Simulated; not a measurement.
Reactions of CH9BN2Si (`CB[SiH](N)N`).

Isolated molecules relaxed with PBE0-D4/def2-TZVP; ΔE leaves out vibrations. CCSD(T)/CBS adds triple-zeta CCSD(T) − MP2 to the extrapolated MP2 energy (def2 sets, frozen cores). This one scheme is used for every species. DFT in def2-TZVPP. For Se outer-core shells are correlated without core-valence functions, which leaves a few kJ/mol of doubt a bond. Scalar relativity is left out up to krypton. Each species was taken in one conformer, which may not be the lowest. Close contacts that the SMILES don't draw, and that count in the energies: H···Al 1.95 Å in `CB[NH][AlH2]`.

```tsv
reaction	CCSD(T)/CBS(def2) (kJ/mol)
`CB[SiH](N)N` + NH₃ → `N[SiH](N)N` + `BC`	-100
`CB[SiH](N)N` + PH₃ → `CBP` + `N[SiH2]N`	-62
`CB[SiH](N)N` + `[SiH3]S` → `CBS[SiH3]` + `N[SiH2]N`	-127
`CB[SiH](N)N` + `OC=[Se]` → `CBOC=[Se]` + `N[SiH2]N`	?
`CB[SiH](N)N` + `N[SiH3]` → `N[SiH](N)N[SiH3]` + `BC`	-115
`CB[SiH](N)N` + H₂ → `N[SiH2]N` + `BC`	-49
`CB[SiH](N)N` → `BN[SiH2]NC`	-84
`CB[SiH](N)N` + `[NH2][AlH2]` → `CB[NH][AlH2]` + `N[SiH2]N`	?
`CB[SiH](N)N` → `NBC(N)[SiH3]`	29
`CB[SiH](N)N` + `BNC` → `BN(C)BC` + `N[SiH2]N`	?
```

Problem. Fill in the missing values. (Best estimate.)

Solution. Computed: `CB[SiH](N)N` + `OC=[Se]` → `CBOC=[Se]` + `N[SiH2]N`: -160.7 kJ/mol; `CB[SiH](N)N` + `[NH2][AlH2]` → `CB[NH][AlH2]` + `N[SiH2]N`: -151.7 kJ/mol; `CB[SiH](N)N` + `BNC` → `BN(C)BC` + `N[SiH2]N`: -130.1 kJ/mol.

Largest T1 diagnostic: 0.017, for `CBOC=[Se]`.

Wall times of runs on species here (2 to 14 atoms): PBE0-D4/def2-TZVPP single point (20 runs), 0.05 to 4.8 s each; PBE0-D4/def2-TZVP vibrational analysis (15 runs), 0.15 s to 9.6 min each. They ran on 2 to 4 threads of various AMD EPYC, Arm Neoverse and Intel Xeon processors (where recorded). Some hosts were shared, and the program was a development build.
